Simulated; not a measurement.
Values are calculated unless marked as measured or tabulated.
Ionisation ladder of praseodymium, from Pr XXIII to Pr XLIV. Each ion is in the ground configuration listed by NIST, and IE = E(next ion) - E(this ion). Level of theory: non-relativistic Kohn-Sham, TPSS, spin-polarised, spherical densities, point nucleus; open shells are filled with parallel spins first (spin-orbit coupling, left out, can overturn this in heavy ions); meta-GGA in the generalised Kohn-Sham scheme; relativity is left out, which matters for an element this heavy (a radial shooting solver on a logarithmic mesh with Libxc functionals).

species         configuration  E (hartree)  IE, Delta-SCF (eV)  <r> HOMO (bohr)  IE, NIST (eV)       kind  error (eV)
Pr XXIII             [Kr] 4d1   -8716.1144              663.97            0.612            663     theory        +1.0
Pr XXIV                  [Kr]   -8691.7138              801.03            0.601            803     theory        -2.0
Pr XXV      [Ar] 3d10 4s2 4p5   -8662.2765              837.05            0.596            840     theory        -3.0
Pr XXVI     [Ar] 3d10 4s2 4p4   -8631.5156              872.55            0.591            880     theory        -7.5
Pr XXVII    [Ar] 3d10 4s2 4p3   -8599.4501              920.57            0.586            920     theory        +0.6
Pr XXVIII   [Ar] 3d10 4s2 4p2   -8565.6197              957.93            0.581            985     theory       -27.1
Pr XXIX     [Ar] 3d10 4s2 4p1   -8530.4166              994.69            0.577           1028     theory       -33.3
Pr XXX          [Ar] 3d10 4s2   -8493.8624              1088.0            0.571           1124     theory       -36.0
Pr XXXI         [Ar] 3d10 4s1   -8453.8789              1129.9            0.567           1170  semi-emp.       -40.0
Pr XXXII            [Ar] 3d10   -8412.3561              2030.0            0.241           2019     theory       +11.0
Pr XXXIII            [Ar] 3d9   -8337.7568              2120.7            0.238           2108     theory       +12.7
Pr XXXIV             [Ar] 3d8   -8259.8230              2212.5            0.236           2202     theory       +10.5
Pr XXXV              [Ar] 3d7   -8178.5138              2305.4            0.234           2304     theory        +1.4
Pr XXXVI             [Ar] 3d6   -8093.7924              2399.1            0.231           2400     theory        -0.9
Pr XXXVII            [Ar] 3d5   -8005.6287              2522.8            0.228           2501     theory       +21.8
Pr XXXVIII           [Ar] 3d4   -7912.9160              2621.4            0.226           2628     theory        -6.6
Pr XXXIX             [Ar] 3d3   -7816.5805              2721.0            0.224           2729     theory        -8.0
Pr XL                [Ar] 3d2   -7716.5839              2821.6            0.222           2838     theory       -16.4
Pr XLI               [Ar] 3d1   -7612.8917              2922.9            0.220           2941     theory       -18.1
Pr XLII                  [Ar]   -7505.4764              3205.5            0.251           3227     theory       -21.5
Pr XLIII         [Ne] 3s2 3p5   -7387.6778              3292.9            0.249           3319     theory       -26.1
Pr XLIV          [Ne] 3s2 3p4   -7266.6675              3378.7            0.248           3419     theory       -40.3

Reference values: NIST Atomic Spectra Database (exp. = measured, semi-emp. = semi-empirical, theory = theoretical value adopted there). The ionisation energy per charge of the ion left behind rises most, in proportion, at Pr XXXII ([Ar] 3d10), from 36.448 to 63.436 eV. Relativity is left out here, which matters for elements this heavy. Open shells are spherical and high-spin; term and fine-structure splittings are not resolved.

Timing: 23 timed runs behind this needed 0.09 to 0.14 s of wall time each (median 0.1 s), on one thread (processor not recorded).
